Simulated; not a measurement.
A set of 12 reactions (substitution), with CCSD(T)/CBS values in kJ/mol:

| reaction | ΔE |
| --- | --- |
| `[SiH3]CC1=C[Te]1` + `O[SiH2]F` → `F[SiH2]OC[SiH3]` + `C1=C[Te]1` | 103.4 |
| `C#C[SiH](Cl)Cl` + `N[SiH3]` → `C#CN[SiH3]` + `Cl[SiH2]Cl` | 91.8 |
| `B[C](=C)[AlH][CH3]` + `C1[SiH2][AsH]1` → `C[As]1C[SiH2]1` + `B[C](=C)[AlH2]` | 34.3 |
| `C[BH][AlH2]` + `OB([SiH3])Cl` → `COB([SiH3])Cl` + `[BH2][AlH2]` | 95.1 |
| `CCO[SiH3]` + `CNBCl` → `CCN(C)BCl` + `O[SiH3]` | -26.7 |
| `FC(F)[SiH2][SiH3]` + `O[SiH3]` → `FC(F)O[SiH3]` + `[SiH3][SiH3]` | -12.6 |
| `C[SiH](C)C` + `C[Se][SiH2]O` → `CO[SiH2][Se]C` + `C[SiH2]C` | 93.9 |
| `C[BH][AlH2]` + `NN` → `CNN` + `[BH2][AlH2]` | 67.2 |
| `C[Si](C)(C)C` + `BC(O)O` → `BC(O)OC` + `C[SiH](C)C` | 83.3 |
| `O=C[SiH2]O[SiH3]` + `N[SiH3]` → `O=CN[SiH3]` + `[SiH3]O[SiH3]` | -58.6 |
| `CCO[SiH3]` + `C=N` → `C=NCO[SiH3]` + CH₄ | -8.3 |
| `FCI` + `O[SiH2]F` → `F[SiH2]OCI` + H–F | -11.2 |

Calculated with an electronic-structure code (gas phase, PBE0-D4/def2-TZVP geometries, no zero-point term in ΔE). CCSD(T)/CBS adds triple-zeta CCSD(T) − MP2 to the extrapolated MP2 energy (def2 sets, frozen cores). This one scheme is used for every species. DFT in def2-TZVPP. B3LYP here is the variant with VWN-RPA as its local correlation; programs differ in this. def2 core potentials past Kr. For As, I, Se, Te outer-core shells are correlated without core-valence functions, which leaves a few kJ/mol of doubt a bond. Scalar relativity is left out up to krypton. Each species was taken in one conformer, which may not be the lowest. Close contacts that the SMILES don't draw, and that count in the energies: O···B 1.66 Å in `BC(O)O`; O···B 1.65 Å in `BC(O)OC`.

**Question.** Give the mean, mean absolute and largest difference (level minus CCSD(T)/CBS, kJ/mol) for: PBE0-D4, B3LYP-D4, ωB97X-V, ωB97M-V, r2SCAN, PBE0, B3LYP, HF/def2-TZVPP, CCSD/def2-TZVPP, CCSD(T)/def2-TZVPP, MP2/def2-QZVPP, SCS-MP2/def2-QZVPP, MP2/CBS(def2), CCSD/CBS(def2). (Best estimate.)

**Answer.** The program gave:
| level | mean | mean absolute | largest |
| --- | --- | --- | --- |
| PBE0-D4 | -1.5 | 5.2 | -17.6 |
| B3LYP-D4 | -3.3 | 5.9 | -14.4 |
| ωB97X-V | -3.5 | 6.6 | -13.7 |
| ωB97M-V | -0.4 | 4.1 | 10.2 |
| r2SCAN | -0.6 | 6.4 | -12.7 |
| PBE0 | -0.9 | 6.8 | -19.0 |
| B3LYP | -2.3 | 8.9 | 17.9 |
| HF/def2-TZVPP | -6.1 | 13.9 | 24.6 |
| CCSD/def2-TZVPP | -2.1 | 3.9 | -8.3 |
| CCSD(T)/def2-TZVPP | -2.2 | 2.9 | -7.3 |
| MP2/def2-QZVPP | 1.0 | 4.6 | 14.5 |
| SCS-MP2/def2-QZVPP | -1.0 | 2.3 | -4.1 |
| MP2/CBS(def2) | 2.0 | 5.4 | 16.1 |
| CCSD/CBS(def2) | 0.2 | 1.4 | 3.3 |

The largest T1 diagnostic in the set is 0.015, for `O=CN[SiH3]` (customary mark 0.02).

CCSD(T)/CBS is a level of theory with its own doubt, and the functionals carry their triple-zeta basis error, so these figures describe this set and don't rank the functionals.

Wall times of runs on species here (2 to 17 atoms): PBE0-D4/def2-TZVPP single point (41 runs), 0.15 to 20 s each on 2 to 4 threads, plus one NVIDIA H100 GPU for 3 of the runs; B97M-V/def2-TZVPP single point (29 runs), 0.45 to 23 s each on 2 to 4 threads, plus one NVIDIA H100 GPU for one of the runs; wB97M-V/def2-TZVPP single point (41 runs), 0.55 to 28 s each on 2 to 4 threads, plus one NVIDIA H100 GPU for 3 of the runs; MP2/def2-QZVPP single point (35 runs), 3.4 to 58 s each on 2 to 4 threads, plus one NVIDIA H100 GPU for 3 of the runs; CCSD(T)/def2-QZVPP single point (6 runs), 0.75 s to 3.7 min each on 2 to 4 threads; PBE0-D4/def2-TZVP vibrational analysis (28 runs), 1.2 s to 4.8 min each on 2 to 4 threads. They ran on various AMD EPYC, Arm Neoverse and Intel Xeon processors (where recorded). Some hosts and some GPUs were shared, and the program was a development build.
